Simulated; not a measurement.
`[SiH3][SiH2][O][SnH3]` + `CCB(F)S` → `FB(S)[SiH2][SiH3]` + `CC[O][SnH3]`  (redistribution)

Computed with an electronic-structure code on PBE0-D4/def2-TZVP structures; ΔE is electronic, products minus reactants. CBS: MP2 limit from def2 TZ/QZ plus the TZ coupled-cluster correction, frozen cores. DFT in def2-TZVPP. B3LYP here is the variant with VWN-RPA as its local correlation; programs differ in this. def2 core potentials past Kr. For Sn outer-core shells are correlated without core-valence functions, which leaves a few kJ/mol of doubt a bond. One conformer a species, not always the lowest.

`[SiH3][SiH2][O][SnH3]`:

Cartesian coordinates in Å:
```
Si -0.735 -0.647 -2.379
Si -0.319 0.653 -0.475
O 0.319 -0.297 0.689
Sn 0.943 -0.035 2.534
H -1.697 -1.743 -2.077
H 0.522 -1.254 -2.895
H -1.319 0.205 -3.454
H -1.592 1.291 -0.016
H 0.605 1.775 -0.826
H 1.465 -1.581 3.008
H 2.205 1.108 2.464
H -0.396 0.526 3.426
```

`CCB(F)S`:

Cartesian coordinates in Å:
```
C 0.058 0.180 1.541
C 0.618 -0.300 0.201
B -0.369 -0.111 -0.995
F -1.654 -0.437 -0.854
S 0.194 0.525 -2.588
H 0.746 -0.040 2.360
H -0.896 -0.302 1.766
H -0.113 1.259 1.535
H 0.824 -1.379 0.261
H 1.582 0.172 -0.009
H -0.989 0.434 -3.218
```

`FB(S)[SiH2][SiH3]`:

Cartesian coordinates in Å:
```
F 1.420 1.061 1.639
B 1.183 -0.106 1.046
S 1.393 -1.631 1.971
Si 0.529 -0.165 -0.870
Si -1.696 0.563 -0.943
H 1.752 -1.065 3.139
H 1.361 0.729 -1.723
H 0.611 -1.553 -1.404
H -2.547 -0.330 -0.110
H -1.795 1.947 -0.407
H -2.212 0.550 -2.338
```

`CC[O][SnH3]`:

```xyz
12

C     1.410   -0.251    1.423
C     0.551   -0.436    0.194
O    -0.411    0.591    0.147
Sn   -1.688    0.630   -1.349
H     0.795   -0.286    2.324
H     2.168   -1.037    1.486
H     1.914    0.717    1.391
H     0.070   -1.427    0.227
H     1.188   -0.423   -0.705
H    -0.784    0.780   -2.792
H    -2.658    1.986   -1.021
H    -2.555   -0.843   -1.323
```

```csv
level,ΔE (eV),difference from CCSD(T)/CBS
PBE-D4,1.80,-0.28
r2SCAN-D4,2.00,-0.08
PBE0-D4,1.93,-0.15
B3LYP-D4,2.02,-0.06
ωB97X-V,2.02,-0.06
ωB97M-V,2.09,0.01
B2PLYP,2.08,0.00
PBE,1.80,-0.28
r2SCAN,2.00,-0.08
PBE0,1.93,-0.15
B3LYP,2.02,-0.06
HF/def2-TZVPP,2.29,0.21
MP2/def2-TZVPP,2.17,0.09
SCS-MP2/def2-TZVPP,2.16,0.08
CCSD/def2-TZVPP,2.11,0.03
CCSD(T)/def2-TZVPP,2.06,-0.02
HF/def2-QZVPP,2.31,0.23
MP2/def2-QZVPP,2.18,0.10
SCS-MP2/def2-QZVPP,2.18,0.10
HF/CBS(def2),2.31,0.23
MP2/CBS(def2),2.19,0.11
CCSD/CBS(def2),2.13,0.05
CCSD(T)/CBS,2.08,0
```

Largest T1 diagnostic among the species: 0.015.

In def2-TZVPP, CCSD(T) changes the Hartree–Fock value by −0.23 eV (the triples alone add −0.05 eV) and MP2 changes it by −0.12 eV. From PBE to PBE0 (25 % exact exchange), in def2-TZVPP and without D4, ΔE moves by +0.13 eV.

CCSD(T)/CBS has its own doubt, a few kJ/mol and more with outer-core shells, so smaller differences from it don't rank the levels.

Wall times of runs on species here (11 to 12 atoms): PBE-D4/def2-TZVPP single point (4 runs), 2.3 to 3.3 s each; r2SCAN-D4/def2-TZVPP single point (4 runs), 4.1 to 6 s each; wB97X-V/def2-TZVPP single point (4 runs), 6.5 to 11 s each; wB97M-V/def2-TZVPP single point (4 runs), 9 to 16 s each; PBE0-D4/def2-TZVP relaxation (4 runs), 25 to 39 s each; CCSD(T)/def2-TZVPP single point (4 runs), 1.9 to 5.3 min each. They ran on 4 threads of various AMD EPYC and Arm Neoverse processors. The hosts were shared, and the program was a development build.
